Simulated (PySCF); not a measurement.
Compound: CH₆Cl₃NSi₂.
Geometry (PBE0-D3(BJ)/def2-SVP, Å), atoms numbered from 1 in this order:
```xyz
13
CH6Cl3NSi2 angstrom
Si     2.1618    0.1671   -0.9754
N      0.9390   -0.5175    0.0739
Si    -0.4696    0.2610    0.6885
C     -1.8600    0.3075   -0.6412
Cl    -2.2742   -1.3602   -1.1139
Cl    -1.2610    1.2023   -2.0630
Cl    -3.2872    1.1229    0.0368
H      1.9855   -0.2199   -2.4083
H      2.0617    1.6485   -0.8450
H      3.5152   -0.2948   -0.5409
H      0.9406   -1.5316    0.1555
H     -0.1812    1.6840    1.0092
H     -1.0352   -0.4978    1.8366
```

Linear response at PBE0/def2-SVPD (PySCF, frozen core in the response, non-relativistic).

Static isotropic polarisability: 114.55 au (16.97 Å³), principal values 105.7, 107.5, 130.5 au.

Question: What is the polarisability at 1064 nm and at the sodium D line?

Answer: 115.58 au at 1064 nm (+0.9 %), 118.03 au at 589.3 nm (+3.0 %). The rise at 589.3 nm is 3.36 times that at 1064 nm; a pure ω² law gives 3.26. The lowest singlet lies at 217 nm, shorter than both wavelengths.

Question: What is the isotropic C6 coefficient between two such molecules, C6 = (3/π)∫α(iω)² dω?

Answer: 4983 au (Eh·bohr⁶) by a ten-point quadrature over imaginary frequencies, which is 2980 eV·Å⁶ or 287 J·nm⁶/mol.

Question: Which effective excitation energy ω̄ makes London's formula C6 = (3/4)α²ω̄ exact here?

Answer: ω̄ = 4·C6/(3α²) = 0.506 Eh = 13.8 eV. A one-pole form α(ω) = α/(1 − ω²/ω̄²) fitted to the 1064 nm value gives 12.3 eV. London's choice of the ionisation energy (9.53 eV, ΔSCF at the same level) gives C6 = 3450 au, 31 % too low.

Question: What molar refraction at the D line follows from R = (4π/3)·N_A·α′, with α′ the polarisability volume?

Answer: α′ = 17.49 Å³ gives R = 44.12 cm³/mol, for isolated, non-vibrating species.

Question: What does −C6/R⁶ come to at R = 10 Å between centres?

Answer: -290 J/mol. This is the leading, orientation-averaged term; C8 and higher terms are left out.

Question: How anisotropic is the static polarisability, by Δα² = ½[(α1 − α2)² + (α2 − α3)² + (α3 − α1)²]?

Answer: Δα = 23.9 au, or 0.21 of the isotropic value.

Question: How many electrons N does the Slater–Kirkwood formula C6 = (3/4)·√N·α^(3/2) need to give this C6?

Answer: N = (4·C6/3)²/α³ = 29.4; the species has 98 electrons in all.

Time: 11 min wall; peak memory 0.93 GiB. Hardware: Intel Xeon at 2.50 GHz, one thread, shared host with 64 logical CPUs at a one-minute load of 63. This is the whole response run at PBE0/def2-SVPD, SCF included.

One conformer stands for the species.
